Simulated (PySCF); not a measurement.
Numbering as in the mapped SMILES `[CH:1]#[C:2][C@@:3]([CH3:4])([SiH2:5][CH3:6])[N:7]([CH3:8])[CH3:9]` (H(Xn): hydrogen on atom n). Ha(Si5) is pro-R; Hb(Si5) is pro-S.

Theoretical values (PySCF 2.14.0 with density-fitted response routines): structure optimised with GFN2-xTB, shielding tensors at PBE0/pcSseg-1 (GIAO). No solvent model, one computed conformer, non-relativistic, averaged over atoms made equivalent by symmetry, fast rotation or ring inversion.

Shifts are taken against calculated references (same method and geometry level): $^{13}$C and $^{1}$H and $^{29}$Si vs TMS; NH3 for $^{15}$N.

```csv
atoms,nucleus,count,δ (ppm)
Ha(Si5),$^{1}$H,1,4.06
C4,$^{13}$C,1,?
C3,$^{13}$C,1,45.6
H(C1),$^{1}$H,1,?
C6,$^{13}$C,1,-10.2
H(C8)/H(C9),$^{1}$H,6,?
N7,$^{15}$N,1,44.6
C1,$^{13}$C,1,81.8
Hb(Si5),$^{1}$H,1,4.50
H(C4),$^{1}$H,3,1.49
H(C6),$^{1}$H,3,0.21
Si5,$^{29}$Si,1,-24.0
C2,$^{13}$C,1,?
C8/C9,$^{13}$C,2,42.4
```

Complete the table.

Results:


- C2: 87.5 ppm, alkyne carbon; the triple bond shields along its axis, which puts it between sp3 and sp2 carbons
- C4: 26.9 ppm, methyl carbon; a saturated carbon with 1 carbon neighbour and no heteroatom attached
- H(C8)/H(C9): 2.34 ppm, hydrogen on a methyl carbon bonded to N; its carbon carries N, hence the downfield position
- H(C1): 1.96 ppm, hydrogen on a terminal alkyne carbon; it lies on the axis of the triple bond, in its shielding cone

Shifts are as computed. Against solution values, carbons near 30 ppm lie about +3 ppm off and those near 130 ppm about +5 ppm. Of 1211 compounds with measured shifts, 218 miss one by over three times the rms of a fit or turn the order of signals round; such compounds aren't used in these exercises. Experimental scales use liquid or dissolved standards, which lie at an offset from isolated NH3 (liquid NH3: subtract about 20 ppm).

The PBE0/pcSseg-1 NMR shielding run behind this (24 atoms in its input) took 2.1 min (wall time) on one thread of Arm Neoverse N1, with a peak memory of 1.1 GiB. The host was shared with other jobs, which can slow a run.
